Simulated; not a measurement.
All-electron atom: O3+ in [He] 2s2 2p1 (the NIST ground configuration).

All-electron calculation, scalar-relativistic Kohn-Sham, HCTH/407, spin-unpolarised, spherical densities, point nucleus. Program: a radial shooting solver on a logarithmic mesh with Libxc functionals.

Energy parts (eV):
total: -1937.456
kinetic: 1934.379
electron-nucleus: -4280.017
Hartree: 589.973
exchange-correlation: -181.790

Orbitals (lengths in bohr, moments of r in powers of bohr):
orbital  occ.  eigenvalue (eV)     <r^4>    <r^2>
1s          2        -587.1153  0.007428  0.05333
2s          2         -79.9994     2.203    1.122
2p          1         -65.1127     2.206    1.045

The highest occupied level is 2p at -65.113 eV. Summed over all electrons, <r^2> = 3.395 bohr^2, which gives a Langevin (diamagnetic) susceptibility term of -2.69 x 10^-6 cm^3/mol. The density falls to 0.001 e/bohr^3 at r = 2.34 bohr.

The run behind this took 0.07 s (wall time) on one thread (processor not recorded).
